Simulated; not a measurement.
Reactions of C8H18 (`CCC(C)C(C)CC`).

Gas-phase electronic energies from the program, PBE0-D4/def2-TZVP geometries. CCSD(T)/CBS adds triple-zeta CCSD(T) − MP2 to the extrapolated MP2 energy (def2 sets, frozen cores). This one scheme is used for every species, atoms too. No spin–orbit coupling; open shells (•) take unrestricted orbitals. Spin–orbit coupling would lower the free atoms: a little for C. def2 core potentials past Kr. Bonds to Br, W are less sure, by a few kJ/mol each and by 10 to 20 or more in all where they break to atoms, as the def2 sets lack core-valence functions. Scalar relativity is left out up to krypton. Each species was taken in one conformer, which may not be the lowest.

| reaction | CCSD/CBS(def2) (kJ/mol) | CCSD(T)/CBS(def2) (kJ/mol) |
| --- | --- | --- |
| `CC[C@@H](C)[C@H](C)CC` + H₂ → `CCC(C)CC` + `CC` | -63 | -56 |
| `CC[C@@H](C)[C@H](C)CC` → `CCCC(C)C(C)C` | -3 | -2 |
| `CC[C@@H](C)[C@H](C)CC` → `CC(C)(C)C(C)(C)C` | -3 | -8 |
| `CC[C@@H](C)[C@H](C)CC` + CH₄ → `CCC(C)C(C)C` + `CC` | 6 | 8 |
| `CC[C@@H](C)[C@H](C)CC` → `CCC(C)C(C)C` + `[CH2]` (triplet) | 423 | 435 |
| `CC[C@@H](C)[C@H](C)CC` + `[NH]=[W](=[NH])([OH])[Cl]` → `C[O][W](=[NH])(=[NH])[Cl]` + `CCC(C)C(C)C` | 46 | 46 |
| `CC[C@@H](C)[C@H](C)CC` + `OCC=S` → `COCC=S` + `CCCC(C)CC` | 51 | 55 |
| `CC[C@@H](C)[C@H](C)CC` → `CC(C)C(C)C(C)C` | 5 | 4 |
| `CC[C@@H](C)[C@H](C)CC` → 8 C• + 18 H• | 10257 | 10372 |
| `CC[C@@H](C)[C@H](C)CC` + HBr → `CCC(C)Br` + `CCCC` | -6 | -4 |

Largest T1 diagnostic: 0.020, for `[NH]=[W](=[NH])([OH])[Cl]`.

Wall-clock times of runs on species here (2 to 26 atoms): PBE0-D4/def2-TZVP relaxation (18 runs), 0.15 s to 1.7 min each on 2 to 6 threads, plus one NVIDIA H100 GPU for 9 of the runs; PBE0-D4/def2-TZVP vibrational analysis (10 runs), 0.15 s to 3.1 min each on 2 to 4 threads, plus one NVIDIA H100 GPU for one of the runs. They ran on various AMD EPYC and Arm Neoverse processors (where recorded). Some hosts and some GPUs were shared, so the times are rough. The program was a development build.
